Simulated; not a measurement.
Two isomers of C3H5BrO: A = `C/C(O)=C/Br`, B = `C=C(Br)OC`.

Gas-phase electronic energies from the program, PBE0-D4/def2-TZVP geometries. CBS: MP2 limit from def2 TZ/QZ plus the TZ coupled-cluster correction, frozen cores. DFT in def2-TZVPP. For Br outer-core shells are correlated without core-valence functions, which leaves a few kJ/mol of doubt a bond. Scalar relativity is left out up to krypton. Each species was taken in one conformer, which may not be the lowest.

A:

Z-matrix (Å, degrees):
```
C
C 1 1.486
H 1 1.089 2 111.2
H 1 1.093 2 109.9 3 -120.9
H 1 1.093 2 109.9 3 120.9
O 2 1.344 1 112.8 3 179.9
C 2 1.333 1 122.9 3 -0.1
H 6 0.969 2 108.4 1 180.0
Br 7 1.885 2 120.9 1 -180.0
H 7 1.077 2 123.9 1 -0.0
```

B:

Z-matrix (Å, degrees):
```
C
O 1 1.420
H 1 1.088 2 106.0
H 1 1.092 2 110.8 3 119.1
H 1 1.094 2 110.5 3 -119.1
C 2 1.333 1 117.4 3 177.5
Br 6 1.917 2 115.8 1 56.4
C 6 1.323 2 123.8 1 -128.1
H 8 1.079 6 121.3 2 -173.6
H 8 1.083 6 118.9 2 5.0
```

(1) Which isomer does CCSD(T)/CBS put lower? Give the gap. (Best estimate.)

(2) Give E(B) − E(A) in kJ/mol with MP2/def2-TZVPP, r2SCAN-D4, PBE0-D4, CCSD/def2-TZVPP, HF/def2-TZVPP, ωB97M-V, PBE-D4. (Estimate.)

Largest T1 diagnostic: 0.011.

Answers

(1) The program gave: A, by 79.3 kJ/mol.

(2) The calculation gave: MP2/def2-TZVPP 81.5, r2SCAN-D4 77.5, PBE0-D4 81.6, CCSD/def2-TZVPP 78.2, HF/def2-TZVPP 74.5, ωB97M-V 78.5, PBE-D4 76.8. None reverses the order clearly.

From PBE to PBE0 (25 % exact exchange), in def2-TZVPP and without D4, E(B) − E(A) moves by +4.8 kJ/mol. In def2-TZVPP, CCSD(T) changes the Hartree–Fock value by +3.1 kJ/mol (the triples alone add −0.6 kJ/mol) and MP2 changes it by +7.0 kJ/mol.

Wall times of runs on species here (10 atoms): PBE-D4/def2-TZVPP single point (2 runs), 2.4 to 2.7 s each; PBE0-D4/def2-TZVPP single point (2 runs), 2.8 to 3.4 s each; B97M-V/def2-TZVPP single point, 10 s; wB97M-V/def2-TZVPP single point (2 runs), 11 to 12 s each; PBE0-D4/def2-TZVP vibrational analysis, 3.1 min; CCSD(T)/def2-TZVPP single point (2 runs), 3.4 to 4.5 min each. They ran on 4 threads of Arm Neoverse V1 or Arm Neoverse V2. The hosts were shared, and the program was a development build.
